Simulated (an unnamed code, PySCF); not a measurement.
Al(H)(Cl)2(HOMe) (CH5AlCl2O), SMILES OC.[Cl][AlH][Cl] (of its parts, which are bonded in the computed structure), neutral, multiplicity 1. Atoms are numbered in the order given.

```xyz
10

Al     0.5268    -0.4146    -0.1223
H      1.4912    -1.2563    -1.0297
Cl     1.3376     0.6200     1.5816
Cl    -1.4760    -1.1254     0.1255
C     -0.9479     1.5406    -1.9270
O      0.1776     1.2697    -1.0667
H     -1.8856     1.5085    -1.3552
H     -0.9601     0.7526    -2.6892
H     -0.8041     2.5171    -2.4088
H      0.3325     1.9810    -0.4200
```

Geometry: B3LYP-D3(BJ)/def2-SVP. The structure was generated by enumeration; whether it is a known compound was not checked.

Two levels are set side by side: PBE-D3(BJ)/def2-SVP (unnamed code) and B3LYP-D3(BJ)/def2-SVP (unnamed code). Each level has its own optimised geometry; the coordinates shown are those of the second. Frequencies come from the Hessian of PySCF at each geometry. Differences are taken from unrounded values.

```
quantity                            B3LYP-D3(BJ)  PBE-D3(BJ)  PBE-D3(BJ) minus B3LYP-D3(BJ)
----------------------------------  ------------  ----------  -----------------------------
mean bond length (Å)                       1.504       1.514                          0.010
bond Al1–Cl3 (Å)                           2.152       2.164                          0.012
bond Al1–Cl4 (Å)                           2.140       2.144                          0.005
bond Al1–O6 (Å)                            1.962       1.980                          0.018
bond C5–O6 (Å)                             1.442       1.446                          0.004
bond Al1–H2 (Å)                            1.569       1.583                          0.014
bond C5–H7 (Å)                             1.099       1.108                          0.009
bond C5–H8 (Å)                             1.096       1.105                          0.008
bond C5–H9 (Å)                             1.098       1.106                          0.008
bond O6–H10 (Å)                            0.974       0.985                          0.011
highest harmonic wavenumber (cm⁻¹)          3724        3565                           -159
mean harmonic wavenumber (cm⁻¹)             1182        1148                            -34
zero-point energy (kcal/mol)               40.54       39.38                          -1.16
```

Exact exchange shortens and stiffens bonds; PBE has none. Differences between two approximate levels are no errors against the true value.
